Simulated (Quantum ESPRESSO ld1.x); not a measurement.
Results of a calculation; reference values are marked as such.
Species: the niobium ion Nb2+. Configuration: [Kr] 4d3. Code: ld1.x of Quantum ESPRESSO 7.5. Model: Dirac Kohn-Sham, PBE, spin-unpolarised, spherical densities, point nucleus; open shells are shared between the two j in proportion to 2j + 1.

Normalised radial functions P(r) = r R(r) (large component), r in bohr:

| r | 4p3/2 | 4d3/2 |
|---|---|---|
| 0.001402 | 0.0006 | 0.0000 |
| 0.001607 | 0.0008 | 0.0000 |
| 0.001841 | 0.0010 | 0.0000 |
| 0.002109 | 0.0013 | 0.0000 |
| 0.002416 | 0.0018 | 0.0000 |
| 0.002768 | 0.0023 | 0.0000 |
| 0.003171 | 0.0030 | 0.0000 |
| 0.003633 | 0.0038 | 0.0000 |
| 0.004163 | 0.0050 | 0.0000 |
| 0.004769 | 0.0064 | 0.0001 |
| 0.005464 | 0.0083 | 0.0001 |
| 0.00626 | 0.0106 | 0.0001 |
| 0.007172 | 0.0137 | 0.0002 |
| 0.008217 | 0.0175 | 0.0003 |
| 0.009414 | 0.0223 | 0.0004 |
| 0.01079 | 0.0284 | 0.0005 |
| 0.01236 | 0.0360 | 0.0008 |
| 0.01416 | 0.0454 | 0.0011 |
| 0.01622 | 0.0569 | 0.0016 |
| 0.01858 | 0.0709 | 0.0024 |
| 0.02129 | 0.0877 | 0.0034 |
| 0.02439 | 0.1076 | 0.0049 |
| 0.02794 | 0.1307 | 0.0069 |
| 0.03201 | 0.1570 | 0.0098 |
| 0.03668 | 0.1861 | 0.0137 |
| 0.04202 | 0.2173 | 0.0192 |
| 0.04814 | 0.2491 | 0.0265 |
| 0.05516 | 0.2794 | 0.0363 |
| 0.06319 | 0.3054 | 0.0492 |
| 0.0724 | 0.3231 | 0.0658 |
| 0.08295 | 0.3280 | 0.0867 |
| 0.09579 | 0.3137 | 0.1142 |
| 0.1097 | 0.2768 | 0.1452 |
| 0.1257 | 0.2135 | 0.1809 |
| 0.1441 | 0.1229 | 0.2200 |
| 0.165 | 0.0075 | 0.2605 |
| 0.1891 | -0.1252 | 0.2992 |
| 0.2166 | -0.2625 | 0.3316 |
| 0.2482 | -0.3868 | 0.3524 |
| 0.2843 | -0.4776 | 0.3559 |
| 0.3258 | -0.5147 | 0.3364 |
| 0.3732 | -0.4820 | 0.2896 |
| 0.4276 | -0.3724 | 0.2132 |
| 0.4899 | -0.1903 | 0.1081 |
| 0.5613 | 0.0473 | -0.0214 |
| 0.643 | 0.3125 | -0.1680 |
| 0.7367 | 0.5708 | -0.3211 |
| 0.844 | 0.7878 | -0.4690 |
| 0.967 | 0.9347 | -0.5989 |
| 1.108 | 0.9936 | -0.6985 |
| 1.269 | 0.9633 | -0.7590 |
| 1.454 | 0.8587 | -0.7767 |
| 1.666 | 0.7061 | -0.7530 |
| 1.909 | 0.5357 | -0.6941 |
| 2.187 | 0.3738 | -0.6089 |
| 2.505 | 0.2387 | -0.5076 |
| 2.87 | 0.1384 | -0.4006 |
| 3.288 | 0.0721 | -0.2976 |
| 3.768 | 0.0332 | -0.2062 |
| 4.316 | 0.0134 | -0.1318 |
| 4.945 | 0.0046 | -0.0765 |
| 5.666 | 0.0013 | -0.0397 |
| 6.491 | 0.0003 | -0.0182 |

4p3/2: eigenvalue -51.180 eV, 2 radial nodes at r = 0.166, 0.547 bohr, <r> = 1.30 bohr, 90 % of the charge inside 1.93 bohr. 4d3/2: eigenvalue -19.218 eV, 1 radial node at r = 0.550 bohr, <r> = 1.84 bohr, 90 % of the charge inside 2.91 bohr.

Run time: the calculation behind this took 1.4 s on one thread (processor not recorded).
